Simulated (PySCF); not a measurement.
PySCF input (TPSS/def2-TZVPD):

```python
from pyscf import gto, scf, dft

mol = gto.M(
    atom='''
    Sn   -0.00000000   -0.00000000   -0.28788838
    F     0.00000000    0.00000000    1.59937991
    ''',
    basis='def2-tzvpd',
    ecp='def2-tzvp',
    charge=1,
    spin=0,
    verbose=4,
)

mf = dft.RKS(mol, xc='tpss').density_fit(auxbasis='def2-universal-jkfit')
mf.grids.level = 3
mf.conv_tol = 1e-9
mf.max_cycle = 100
mf.max_memory = 1500
mf.kernel()
if not mf.converged:
    mf = mf.newton()
    mf.kernel(mf.make_rdm1())
mf.analyze()
```

Output:

```
ECP def2-tzvp not found for  F
PySCF version 2.14.0

[INPUT] verbose = 4
[INPUT] num. atoms = 2
[INPUT] num. electrons = 30
[INPUT] charge = 1
[INPUT] spin (= nelec alpha-beta = 2S) = 0
[INPUT] symmetry False subgroup None
[INPUT] Mole.unit = angstrom
[INPUT] Symbol           X                Y                Z      unit          X                Y                Z       unit  Magmom
[INPUT]  1 Sn     0.000000000000   0.000000000000  -0.287888380000 AA    0.000000000000   0.000000000000  -0.544030192645 Bohr   0.0
[INPUT]  2 F      0.000000000000   0.000000000000   1.599379910000 AA    0.000000000000   0.000000000000   3.022389999032 Bohr   0.0

nuclear repulsion = 55.5178552606106
number of shells = 32
number of NR pGTOs = 152
number of NR cGTOs = 96
basis = def2-tzvpd
ecp = def2-tzvp

******** <class 'pyscf.df.df_jk.DFRKS'> ********
method = DFRKS
initial guess = minao
damping factor = 0
level_shift factor = 0
DIIS = <class 'pyscf.scf.diis.CDIIS'>
diis_start_cycle = 1
diis_space = 8
diis_damp = 0
SCF conv_tol = 1e-09
SCF conv_tol_grad = None
SCF max_cycles = 100
direct_scf = False
XC library pyscf.dft.libxc version 7.1.2
    S. Lehtola, C. Steigemann, M. J. T. Oliveira, and M. A. L. Marques,  SoftwareX 7, 1–5 (2018)
XC functionals = tpss
    J. Tao, J. P. Perdew, V. N. Staroverov, and G. E. Scuseria,  Phys. Rev. Lett. 91, 146401 (2003)
    J. P. Perdew, J. Tao, V. N. Staroverov, and G. E. Scuseria,  J. Chem. Phys. 120, 6898 (2004)
    J. Tao, J. P. Perdew, V. N. Staroverov, and G. E. Scuseria,  Phys. Rev. Lett. 91, 146401 (2003)
    J. P. Perdew, J. Tao, V. N. Staroverov, and G. E. Scuseria,  J. Chem. Phys. 120, 6898 (2004)
radial grids:
    Treutler-Ahlrichs [JCP 102, 346 (1995); DOI:10.1063/1.469408] (M4) radial grids

becke partition: Becke, JCP 88, 2547 (1988); DOI:10.1063/1.454033
pruning grids: <function nwchem_prune>
grids dens level: 3
symmetrized grids: False
atomic radii adjust function: <function treutler_atomic_radii_adjust>
small_rho_cutoff = 0
Set gradient conv threshold to 3.16228e-05
Initial guess from minao.
tot grids = 36224
init E= -277.48630563584
  HOMO = -0.813702698821492  LUMO = -0.633707153831513  gap/eV = 4.89793
cycle= 1 E= -313.133839259495  delta_E= -35.6  |g|= 2.29  |ddm|= 30.6
  HOMO = -0.443059289526524  LUMO = -0.261951219434452  gap/eV = 4.92820
cycle= 2 E= -313.00061753682  delta_E= 0.133  |g|= 2.73  |ddm|= 7.09
  HOMO = -0.531964003943899  LUMO = -0.360425012241317  gap/eV = 4.66781
cycle= 3 E= -313.839753397408  delta_E= -0.839  |g|= 0.409  |ddm|= 2.78
  HOMO = -0.575122968255695  LUMO = -0.363720971766627  gap/eV = 5.75254
cycle= 4 E= -313.841119058066  delta_E= -0.00137  |g|= 0.38  |ddm|= 0.373
  HOMO = -0.557000522037424  LUMO = -0.366368984921648  gap/eV = 5.18735
cycle= 5 E= -313.866190401724  delta_E= -0.0251  |g|= 0.0347  |ddm|= 0.233
  HOMO = -0.557375085829469  LUMO = -0.3662249767476  gap/eV = 5.20146
cycle= 6 E= -313.866397558649  delta_E= -0.000207  |g|= 0.00543  |ddm|= 0.0356
  HOMO = -0.557550150098541  LUMO = -0.366263693853387  gap/eV = 5.20517
cycle= 7 E= -313.866401178466  delta_E= -3.62e-06  |g|= 0.00104  |ddm|= 0.0047
  HOMO = -0.557620450555615  LUMO = -0.366287017483318  gap/eV = 5.20645
cycle= 8 E= -313.866401341978  delta_E= -1.64e-07  |g|= 0.00019  |ddm|= 0.000458
  HOMO = -0.557628711300271  LUMO = -0.366280083999185  gap/eV = 5.20686
cycle= 9 E= -313.866401348678  delta_E= -6.7e-09  |g|= 2.66e-05  |ddm|= 0.000144
  HOMO = -0.557627359793018  LUMO = -0.36628065099324  gap/eV = 5.20681
cycle= 10 E= -313.866401348815  delta_E= -1.38e-10  |g|= 2.56e-06  |ddm|= 1.91e-05
  HOMO = -0.557627831454849  LUMO = -0.366280501907568  gap/eV = 5.20683
Extra cycle  E= -313.866401348805  delta_E= 9.95e-12  |g|= 8.52e-06  |ddm|= 6.97e-06
converged SCF energy = -313.866401348805
**** SCF Summaries ****
Total Energy =                        -313.866401348805482
Nuclear Repulsion Energy =              55.517855260610574
One-electron Energy =                 -618.254065657443675
Two-electron Energy =                  248.869809048027577
Two-electron Coulomb Energy =          277.062540026297768
DFT Exchange-Correlation Energy =      -28.192730978270180
HOMO-LUMO gap [eV] =                     5.206826048207227
**** MO energy ****
MO #1   energy= -24.6164904604211  occ= 2
MO #2   energy= -5.23962046395192  occ= 2
MO #3   energy= -3.61492783572764  occ= 2
MO #4   energy= -3.61492783572764  occ= 2
MO #5   energy= -3.60337138814758  occ= 2
MO #6   energy= -1.32512284382207  occ= 2
MO #7   energy= -1.25816822428708  occ= 2
MO #8   energy= -1.25816809319241  occ= 2
MO #9   energy= -1.24910683702082  occ= 2
MO #10  energy= -1.24910683702081  occ= 2
MO #11  energy= -1.21776394546352  occ= 2
MO #12  energy= -0.693880165034859 occ= 2
MO #13  energy= -0.577238107288807 occ= 2
MO #14  energy= -0.577238107288791 occ= 2
MO #15  energy= -0.557627831454849 occ= 2
MO #16  energy= -0.366280501907568 occ= 0
MO #17  energy= -0.366280501907519 occ= 0
MO #18  energy= -0.265712950682634 occ= 0
MO #19  energy= -0.148457490004287 occ= 0
MO #20  energy= -0.110471237713449 occ= 0
MO #21  energy= -0.11047113624459  occ= 0
MO #22  energy= -0.0912632241003972 occ= 0
MO #23  energy= -0.0912632241003819 occ= 0
MO #24  energy= -0.0732874747138296 occ= 0
MO #25  energy= -0.0732874747138097 occ= 0
MO #26  energy= -0.0730441053178577 occ= 0
MO #27  energy= -0.0565020706716125 occ= 0
MO #28  energy= 0.025264359660178  occ= 0
MO #29  energy= 0.0350883411355385 occ= 0
MO #30  energy= 0.0350883411355748 occ= 0
MO #31  energy= 0.0650410639158482 occ= 0
MO #32  energy= 0.0650411572941249 occ= 0
MO #33  energy= 0.0761001407716431 occ= 0
MO #34  energy= 0.0761001407716536 occ= 0
MO #35  energy= 0.0975806989559476 occ= 0
MO #36  energy= 0.125172904044057  occ= 0
MO #37  energy= 0.189873207159273  occ= 0
MO #38  energy= 0.256073370193236  occ= 0
MO #39  energy= 0.256073924780286  occ= 0
MO #40  energy= 0.376756382311956  occ= 0
MO #41  energy= 0.376756382311975  occ= 0
MO #42  energy= 0.413109910911452  occ= 0
MO #43  energy= 0.428482051438154  occ= 0
MO #44  energy= 0.428482051438155  occ= 0
MO #45  energy= 0.440124633325474  occ= 0
MO #46  energy= 0.4401246333255    occ= 0
MO #47  energy= 0.531056516304963  occ= 0
MO #48  energy= 0.531056516305005  occ= 0
MO #49  energy= 0.540138491234369  occ= 0
MO #50  energy= 0.544741230753787  occ= 0
MO #51  energy= 0.544742007908378  occ= 0
MO #52  energy= 0.744803612119362  occ= 0
MO #53  energy= 0.789971243080336  occ= 0
MO #54  energy= 0.78997124308034   occ= 0
MO #55  energy= 0.850222993653003  occ= 0
MO #56  energy= 0.870595559636582  occ= 0
MO #57  energy= 0.870595661166669  occ= 0
MO #58  energy= 0.904602822040118  occ= 0
MO #59  energy= 0.940462975433416  occ= 0
MO #60  energy= 0.940462975433424  occ= 0
MO #61  energy= 1.18410139265704   occ= 0
MO #62  energy= 1.90722364798748   occ= 0
MO #63  energy= 1.90722364798749   occ= 0
MO #64  energy= 1.95376307416608   occ= 0
MO #65  energy= 1.95376329992359   occ= 0
MO #66  energy= 1.98170210896474   occ= 0
MO #67  energy= 1.98170232039628   occ= 0
MO #68  energy= 2.03030367447661   occ= 0
MO #69  energy= 2.0430205554164    occ= 0
MO #70  energy= 2.04302055541641   occ= 0
MO #71  energy= 2.09466327872435   occ= 0
MO #72  energy= 2.09466327872435   occ= 0
MO #73  energy= 2.35495139072781   occ= 0
MO #74  energy= 2.99772952223768   occ= 0
MO #75  energy= 3.10170312002222   occ= 0
MO #76  energy= 3.10170312002223   occ= 0
MO #77  energy= 3.42506632479279   occ= 0
MO #78  energy= 3.84804013765381   occ= 0
MO #79  energy= 6.65203559695765   occ= 0
MO #80  energy= 6.65216733883708   occ= 0
MO #81  energy= 6.65596245522149   occ= 0
MO #82  energy= 6.65596245522154   occ= 0
MO #83  energy= 6.70511006094444   occ= 0
MO #84  energy= 6.70511006094446   occ= 0
MO #85  energy= 6.79479134971168   occ= 0
MO #86  energy= 8.16221690568197   occ= 0
MO #87  energy= 8.16246433628686   occ= 0
MO #88  energy= 8.21687835562473   occ= 0
MO #89  energy= 8.21687835562473   occ= 0
MO #90  energy= 8.47788221335232   occ= 0
MO #91  energy= 35.7548561863502   occ= 0
MO #92  energy= 36.3501600964937   occ= 0
MO #93  energy= 36.3501600964938   occ= 0
MO #94  energy= 36.7088606321166   occ= 0
MO #95  energy= 56.6749189928984   occ= 0
MO #96  energy= 113.148526214887   occ= 0
 ** Mulliken pop on meta-lowdin orthogonal AOs  **
 ** Mulliken pop  **
pop of  0 Sn 4s           1.78120
pop of  0 Sn 5s           1.90698
pop of  0 Sn 6s           0.02115
pop of  0 Sn 7s           0.01030
pop of  0 Sn 8s           0.02092
pop of  0 Sn 9s           0.00149
pop of  0 Sn 10s          0.09001
pop of  0 Sn 4px          0.01008
pop of  0 Sn 4py          0.28497
pop of  0 Sn 4pz          0.28497
pop of  0 Sn 5px          1.69423
pop of  0 Sn 5py          1.71525
pop of  0 Sn 5pz          1.71525
pop of  0 Sn 6px          0.19501
pop of  0 Sn 6py          0.03882
pop of  0 Sn 6pz          0.03882
pop of  0 Sn 7px          0.13910
pop of  0 Sn 7py          0.00667
pop of  0 Sn 7pz          0.00667
pop of  0 Sn 8px          0.06744
pop of  0 Sn 8py          0.00035
pop of  0 Sn 8pz          0.00035
pop of  0 Sn 4dxy         1.34339
pop of  0 Sn 4dyz         1.37566
pop of  0 Sn 4dz^2        1.34339
pop of  0 Sn 4dxz         1.33778
pop of  0 Sn 4dx2-y2      1.99737
pop of  0 Sn 5dxy         0.27654
pop of  0 Sn 5dyz         0.25388
pop of  0 Sn 5dz^2        0.27654
pop of  0 Sn 5dxz         0.30401
pop of  0 Sn 5dx2-y2      0.00128
pop of  0 Sn 6dxy         0.21294
pop of  0 Sn 6dyz         0.19402
pop of  0 Sn 6dz^2        0.21294
pop of  0 Sn 6dxz         0.22999
pop of  0 Sn 6dx2-y2      0.00134
pop of  0 Sn 7dxy         0.14479
pop of  0 Sn 7dyz         0.13138
pop of  0 Sn 7dz^2        0.14479
pop of  0 Sn 7dxz         0.12672
pop of  0 Sn 7dx2-y2      0.00000
pop of  0 Sn 4f-3         0.00000
pop of  0 Sn 4f-2         0.00000
pop of  0 Sn 4f-1         0.00063
pop of  0 Sn 4f+0         0.00090
pop of  0 Sn 4f+1         0.00063
pop of  0 Sn 4f+2         0.00000
pop of  0 Sn 4f+3         0.00000
pop of  0 Sn 5f-3         0.00000
pop of  0 Sn 5f-2         0.00000
pop of  0 Sn 5f-1         0.00135
pop of  0 Sn 5f+0         0.00315
pop of  0 Sn 5f+1         0.00135
pop of  0 Sn 5f+2         0.00001
pop of  0 Sn 5f+3         0.00000
pop of  1 F 1s            1.99997
pop of  1 F 2s            1.99438
pop of  1 F 3s            0.06203
pop of  1 F 4s            0.02211
pop of  1 F 5s            0.00718
pop of  1 F 6s            0.00370
pop of  1 F 2px           1.93417
pop of  1 F 2py           1.93417
pop of  1 F 2pz           1.86086
pop of  1 F 3px           0.01066
pop of  1 F 3py           0.01066
pop of  1 F 3pz           0.04695
pop of  1 F 4px           0.00026
pop of  1 F 4py           0.00026
pop of  1 F 4pz           0.02698
pop of  1 F 5px           0.00065
pop of  1 F 5py           0.00065
pop of  1 F 5pz           0.01777
pop of  1 F 3dxy          0.00000
pop of  1 F 3dyz          0.00811
pop of  1 F 3dz^2         0.02368
pop of  1 F 3dxz          0.00811
pop of  1 F 3dx2-y2       0.00007
pop of  1 F 4dxy          0.00000
pop of  1 F 4dyz          0.01164
pop of  1 F 4dz^2         0.02273
pop of  1 F 4dxz          0.01164
pop of  1 F 4dx2-y2       0.00044
pop of  1 F 5dxy          0.00000
pop of  1 F 5dyz          0.00834
pop of  1 F 5dz^2         0.01374
pop of  1 F 5dxz          0.00834
pop of  1 F 5dx2-y2       0.00097
pop of  1 F 4f-3          0.00000
pop of  1 F 4f-2          0.00000
pop of  1 F 4f-1          0.00045
pop of  1 F 4f+0          0.00099
pop of  1 F 4f+1          0.00045
pop of  1 F 4f+2          0.00001
pop of  1 F 4f+3          0.00000
 ** Mulliken atomic charges  **
charge of    0Sn =      2.05314
charge of    1F =     -1.05314

WARN: System has nonzero charge 1; the dipole moment is origin-dependent.
Location of origin: [0. 0. 0.]

Dipole moment(X, Y, Z, Debye): -0.00000,  0.00000, -3.28667
```

The populations and charges printed by `analyze()` are taken on meta-Löwdin orthogonalised orbitals; the ordinary Mulliken charges for this run are +1.39 on Sn and −0.39 on F. The Sn p and d rows do not follow the axial symmetry of the ion (with the bond along z, px and py must be equal), so they should not be read as orbital occupations.
